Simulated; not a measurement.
Born–Oppenheimer molecular dynamics of BH6O2PSi (11 atoms, charge 0, multiplicity 1). It starts at the highest image of a converged band. Of that band: Beside the main top the profile has a ripple of under 15 meV (maxima at images 4, 7), which may be a very shallow well or noise. A vibrational analysis at the climbing image gives one clearly imaginary mode, 1316i cm⁻¹, and a faint second one (14i cm⁻¹) that may be numerical noise or a soft torsion: probably a first-order saddle point.

Level of theory: RKS PBE/def2-SVP.

```json
{
 "ensemble": "NVE (velocity Verlet)",
 "time step": "0.5 fs",
 "steps asked": "200",
 "starting velocities drawn for": "100 K",
 "seed": "10179"
}
```

Frames 5 fs apart, positions in Å, forces in eV/Å.

Velocities at 10.0 fs (Å/ps):

```
B 0.46 -0.09 1.59
O -0.24 0.29 0.11
P -0.60 -0.28 -0.79
Si 0.21 0.53 0.73
O 0.12 -0.43 -0.09
H 3.91 -3.37 -2.77
H -2.90 -4.52 -7.62
H 8.45 -1.91 4.03
H -0.65 6.68 -5.82
H 0.79 -2.31 0.59
H -0.29 2.49 -1.72
```

```xyz
11
Properties=species:S:1:pos:R:3:forces:R:3 time_fs=10.0 energy_less_start_eV=0.096 T=18
B -0.271 1.667 0.641 1.28 0.97 0.16
O 0.080 1.258 -0.722 -0.99 0.10 -0.03
P 1.248 0.315 0.490 0.28 -0.24 0.27
Si 0.248 -1.664 -0.107 0.16 0.39 -0.50
O -1.360 -1.335 -0.388 -0.34 0.07 -0.06
H 0.260 2.703 1.084 -0.32 -0.30 -0.32
H -1.233 1.212 1.188 -0.45 -0.45 -0.16
H 1.365 1.044 -0.878 0.24 0.08 0.16
H 0.344 -2.624 1.002 0.03 -0.40 0.33
H 0.987 -2.145 -1.335 -0.06 -0.09 0.09
H -1.540 -0.472 -0.817 0.16 -0.13 0.06
11
Properties=species:S:1:pos:R:3:forces:R:3 time_fs=15.0 energy_less_start_eV=0.006 T=95
B -0.258 1.674 0.649 -0.20 -0.41 -0.43
O 0.071 1.261 -0.721 -0.90 0.13 0.39
P 1.246 0.313 0.487 0.13 0.03 -0.01
Si 0.250 -1.660 -0.105 0.05 -0.11 -0.18
O -1.361 -1.336 -0.389 -0.13 -0.24 0.13
H 0.252 2.678 1.050 0.04 0.56 0.22
H -1.275 1.152 1.128 0.41 0.08 -0.20
H 1.446 1.036 -0.839 0.55 -0.17 0.17
H 0.345 -2.642 1.018 0.00 -0.05 0.01
H 0.984 -2.165 -1.321 -0.01 -0.06 0.02
H -1.523 -0.477 -0.817 0.05 0.24 -0.12
11
Properties=species:S:1:pos:R:3:forces:R:3 time_fs=20.0 energy_less_start_eV=-0.235 T=303
B -0.245 1.677 0.647 -0.18 0.42 -0.91
O 0.049 1.265 -0.714 -0.56 -0.02 0.93
P 1.245 0.312 0.483 -0.20 0.63 -0.60
Si 0.252 -1.656 -0.106 -0.09 -0.78 0.14
O -1.366 -1.339 -0.389 0.03 0.35 -0.10
H 0.232 2.740 1.048 -0.25 -0.23 0.06
H -1.249 1.095 1.041 0.15 0.05 0.50
H 1.662 0.983 -0.757 0.98 -0.60 0.29
H 0.347 -2.672 1.037 -0.03 0.42 -0.37
H 0.978 -2.199 -1.302 0.06 -0.02 -0.07
H -1.487 -0.462 -0.826 0.08 -0.23 0.14
11
Properties=species:S:1:pos:R:3:forces:R:3 time_fs=25.0 energy_less_start_eV=-0.827 T=811
B -0.239 1.687 0.627 -0.77 0.70 -0.24
O 0.021 1.268 -0.694 0.80 -0.68 0.64
P 1.242 0.315 0.475 -0.39 1.08 -1.35
Si 0.253 -1.659 -0.106 -0.15 -0.36 -0.82
O -1.369 -1.339 -0.389 0.37 0.01 0.12
H 0.166 2.770 1.064 -0.08 -0.27 -0.08
H -1.185 1.049 1.067 0.00 0.04 0.81
H 2.091 0.795 -0.605 0.28 -0.65 0.55
H 0.344 -2.628 0.996 0.04 -0.23 0.45
H 0.984 -2.234 -1.296 0.00 0.10 0.02
H -1.440 -0.464 -0.823 -0.10 0.24 -0.10
11
Properties=species:S:1:pos:R:3:forces:R:3 time_fs=30.0 energy_less_start_eV=-0.959 T=924
B -0.250 1.711 0.606 -1.60 -0.23 1.98
O 0.003 1.261 -0.665 1.84 -1.33 -0.76
P 1.238 0.326 0.457 0.38 0.56 -1.35
Si 0.253 -1.665 -0.112 -0.06 -0.41 -0.21
O -1.367 -1.336 -0.389 0.38 0.46 -0.19
H 0.087 2.764 1.066 0.28 0.63 -0.06
H -1.108 1.025 1.257 0.44 0.50 -0.14
H 2.557 0.465 -0.324 -1.56 -0.02 0.53
H 0.348 -2.617 1.034 0.03 -0.01 0.10
H 0.991 -2.249 -1.289 -0.01 0.06 -0.03
H -1.411 -0.447 -0.824 -0.13 -0.22 0.13
11
Properties=species:S:1:pos:R:3:forces:R:3 time_fs=35.0 energy_less_start_eV=-0.688 T=691
B -0.291 1.734 0.624 0.36 0.94 2.05
O 0.012 1.235 -0.647 1.64 -1.09 -0.73
P 1.235 0.341 0.429 -0.39 -0.54 0.15
Si 0.253 -1.675 -0.120 0.16 -0.29 0.71
O -1.359 -1.329 -0.391 0.21 -0.07 -0.02
H 0.058 2.858 1.037 -0.09 -0.23 -0.57
H -0.956 1.099 1.434 -0.49 -0.02 -0.26
H 2.697 0.137 0.058 -1.26 0.85 -0.65
H 0.360 -2.608 1.093 -0.02 0.29 -0.50
H 0.996 -2.252 -1.290 -0.01 -0.05 -0.09
H -1.414 -0.446 -0.811 -0.10 0.20 -0.09
11
Properties=species:S:1:pos:R:3:forces:R:3 time_fs=40.0 energy_less_start_eV=-0.386 T=432
B -0.325 1.774 0.683 1.64 0.00 0.03
O 0.045 1.193 -0.638 0.89 -0.22 0.31
P 1.227 0.352 0.402 -2.89 -0.77 1.32
Si 0.254 -1.686 -0.123 0.28 0.66 0.05
O -1.349 -1.320 -0.394 -0.12 0.13 -0.19
H 0.017 2.927 0.895 -0.10 0.06 -0.17
H -0.909 1.175 1.555 -0.78 -0.16 -0.27
H 2.583 -0.009 0.292 1.04 0.88 -1.43
H 0.369 -2.552 1.064 0.02 -0.43 0.25
H 0.996 -2.261 -1.308 -0.09 -0.01 0.04
H -1.435 -0.429 -0.805 0.09 -0.15 0.06
11
Properties=species:S:1:pos:R:3:forces:R:3 time_fs=45.0 energy_less_start_eV=-0.582 T=600
B -0.326 1.814 0.746 1.24 -0.84 -0.99
O 0.091 1.148 -0.625 -0.18 0.60 0.59
P 1.201 0.358 0.385 -1.06 -1.00 1.54
Si 0.258 -1.692 -0.124 0.34 0.33 0.30
O -1.340 -1.312 -0.399 -0.17 -0.18 -0.01
H -0.047 3.001 0.712 -0.01 -0.10 0.37
H -1.024 1.230 1.596 0.02 0.32 -0.77
H 2.627 0.064 0.208 -0.22 0.98 -1.02
H 0.382 -2.576 1.070 -0.05 -0.24 0.00
H 0.977 -2.275 -1.318 -0.04 0.00 0.04
H -1.439 -0.423 -0.796 0.12 0.10 -0.06
11
Properties=species:S:1:pos:R:3:forces:R:3 time_fs=50.0 energy_less_start_eV=-0.771 T=763
B -0.299 1.839 0.785 0.95 -0.35 -2.32
O 0.133 1.113 -0.605 -1.85 1.57 -0.01
P 1.167 0.356 0.379 1.80 -0.68 1.36
Si 0.264 -1.697 -0.123 0.23 -0.58 0.74
O -1.334 -1.305 -0.404 -0.04 0.01 0.03
H -0.108 3.045 0.613 0.30 -0.42 0.66
H -1.154 1.338 1.484 0.03 -0.14 -0.05
H 2.629 0.351 -0.103 -1.47 0.30 0.15
H 0.382 -2.651 1.072 -0.13 0.30 -0.50
H 0.949 -2.288 -1.322 0.09 0.01 -0.07
H -1.414 -0.407 -0.795 0.11 -0.01 0.00
11
Properties=species:S:1:pos:R:3:forces:R:3 time_fs=55.0 energy_less_start_eV=-0.690 T=693
B -0.253 1.851 0.776 -0.39 -1.37 -2.23
O 0.148 1.101 -0.584 -3.69 2.48 -0.66
P 1.145 0.348 0.385 2.37 -0.26 1.51
Si 0.272 -1.705 -0.117 -0.06 -0.47 -0.43
O -1.327 -1.298 -0.409 0.24 0.19 0.08
H -0.093 3.026 0.660 0.77 0.50 0.46
H -1.262 1.425 1.342 0.53 -0.24 0.10
H 2.339 0.704 -0.389 0.12 -0.69 0.75
H 0.356 -2.679 0.987 -0.02 -0.22 0.36
H 0.940 -2.294 -1.336 0.11 0.13 0.03
H -1.364 -0.391 -0.795 0.02 -0.06 0.04
11
Properties=species:S:1:pos:R:3:forces:R:3 time_fs=60.0 energy_less_start_eV=-0.633 T=644
B -0.213 1.840 0.719 -0.65 0.40 -1.36
O 0.109 1.125 -0.573 -3.53 2.10 -0.76
P 1.141 0.339 0.402 1.80 -0.08 1.25
Si 0.280 -1.718 -0.114 -0.27 -0.58 -0.59
O -1.318 -1.288 -0.412 0.42 0.08 0.15
H 0.084 3.057 0.817 0.37 -0.92 0.08
H -1.259 1.454 1.227 0.34 -0.24 0.39
H 2.073 0.910 -0.516 1.44 -0.98 0.54
H 0.323 -2.742 0.962 0.05 0.01 0.24
H 0.958 -2.273 -1.344 0.12 0.10 0.07
H -1.311 -0.378 -0.790 -0.09 0.10 -0.01
11
Properties=species:S:1:pos:R:3:forces:R:3 time_fs=65.0 energy_less_start_eV=-1.035 T=989
B -0.188 1.835 0.634 -0.85 1.17 1.43
O 0.021 1.177 -0.575 -0.52 -0.13 -1.54
P 1.150 0.329 0.427 0.86 0.44 -0.14
Si 0.285 -1.735 -0.115 -0.35 -0.50 -0.15
O -1.302 -1.277 -0.414 0.32 0.16 0.01
H 0.349 2.915 0.986 -0.10 -0.56 -0.48
H -1.183 1.431 1.205 -0.11 0.04 0.58
H 2.106 0.885 -0.506 0.63 -0.95 0.51
H 0.302 -2.797 0.988 0.10 0.54 -0.31
H 1.003 -2.233 -1.337 0.11 -0.09 0.01
H -1.276 -0.355 -0.781 -0.09 -0.13 0.10
```

Of the whole run (100 fs, mean temperature of the second half 710 K): The conserved energy stayed within 0.067 meV per atom of its start (net change -0.043 meV per atom), so the integration is sound. The system heated up, since it started high on the potential surface and ran downhill. A run of 0.1 ps of so small a system gives no equilibrium averages. The orbitals stay closed-shell, which can raise the energy where a bond breaks towards radicals; this wasn't checked here.

Time of the run: 6.6 min on 2 threads of Intel(R) Xeon(R) Platinum 8259CL CPU @ 2.50GHz (Skylake/Cascade Lake), with other jobs on the host, peak memory 0.17 GiB.
